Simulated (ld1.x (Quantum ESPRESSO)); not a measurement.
## Scattering properties, PAW potential for cobalt

```json
{
  "Element": "cobalt",
  "Generator": "ld1.x (Quantum ESPRESSO) 7.5",
  "Type": "PAW",
  "Functional": "LDA (PZ)",
  "Relativity": "fully relativistic",
  "Frozen core": "[Ar]",
  "Valence charge": "9",
  "Reference configuration": "3d7 4s2 4p0",
  "Partial waves": "4s (bound): rcut 1.50, rcutus 2.00 bohr; 4s channel at 0.5 Ry: rcut 1.50, rcutus 2.00 bohr; 4p (bound, empty): rcut 2.20, rcutus 3.60 bohr; 4p channel at 0.3 Ry: rcut 2.20, rcutus 3.60 bohr; 3d (bound): rcut 1.15, rcutus 1.30 bohr; 3d channel at 0.55 Ry: rcut 1.15, rcutus 1.30 bohr",
  "Local potential": "all-electron potential smoothed inside 2.10 bohr (lloc = -1)",
  "Core correction": "a·sin(br)/r model core, default radius (core density twice the valence density)",
  "Augmentation charge": "BESSEL, radius 0.85 bohr"
}
```

Open shells are filled in proportion to 2j + 1 (rel_dist='average').

The phase is arctan(r·u′/u) with u = r·R(r), unwrapped; energies in Ry, scanned from -3 to 5 Ry. A pole is an energy at which the radial function vanishes at the test radius. The pseudo phase is shifted by a multiple of π to meet the all-electron one at the reference energy, and phase errors are pseudo minus all-electron; the curves can meet again beyond the range given. Levels narrower than the energy grid can be missing from the lists of poles.

| channel | radius (bohr) | reference energy (Ry) | poles, all-electron | poles, pseudo | unbroken range about the reference energy with phases within 0.05 rad | phase error 1 Ry above the reference energy (rad) |
| --- | --- | --- | --- | --- | --- | --- |
| s | 3.90 | -0.42 | -0.12, 2.89 | -0.12, 2.86, 4.17 | below 3.7 | +0.000 |
| p1/2 | 3.90 | -0.10 | 0.46, 3.54 | 0.46, 3.08 | below 1.5 | -0.001 |
| p3/2 | 3.90 | -0.10 | 0.48, 3.57 | 0.47, 3.09 | below 1.5 | -0.001 |
| d3/2 | 3.90 | -0.63 | -0.62, 1.54, 4.77 | -0.62, 1.54, 4.80 | the whole range | +0.000 |
| d5/2 | 3.90 | -0.62 | -0.60, 1.54, 4.78 | -0.60, 1.54, 4.81 | the whole range | +0.000 |

The ghost test of this file was not conclusive.

Phases in the p1/2 channel:

| E (Ry) | all-electron | pseudo |
| --- | --- | --- |
| -3.00 | 1.417 | 1.417 |
| -2.76 | 1.410 | 1.409 |
| -2.52 | 1.401 | 1.401 |
| -2.28 | 1.391 | 1.391 |
| -2.04 | 1.380 | 1.379 |
| -1.80 | 1.365 | 1.365 |
| -1.56 | 1.347 | 1.347 |
| -1.32 | 1.322 | 1.322 |
| -1.08 | 1.288 | 1.287 |
| -0.84 | 1.232 | 1.232 |
| -0.60 | 1.129 | 1.129 |
| -0.36 | 0.855 | 0.855 |
| -0.12 | -0.320 | -0.320 |
| 0.12 | -1.283 | -1.283 |
| 0.36 | -1.519 | -1.519 |
| 0.60 | -1.630 | -1.630 |
| 0.84 | -1.714 | -1.715 |
| 1.08 | -1.806 | -1.809 |
| 1.32 | -1.950 | -1.963 |
| 1.56 | -2.285 | -2.360 |
| 1.80 | -3.307 | -3.573 |
| 2.04 | -4.156 | -4.280 |
| 2.28 | -4.421 | -4.493 |
| 2.52 | -4.536 | -4.592 |
| 2.76 | -4.602 | -4.653 |
| 3.00 | -4.646 | -4.699 |
| 3.24 | -4.679 | -4.740 |
| 3.48 | -4.706 | -4.783 |
| 3.72 | -4.731 | -4.837 |
| 3.96 | -4.755 | -4.924 |
| 4.20 | -4.779 | -5.131 |
| 4.44 | -4.807 | -6.128 |
| 4.68 | -4.843 | -7.374 |
| 4.92 | -4.892 | -7.622 |

The calculation behind this took 3 s on one thread (processor not recorded).
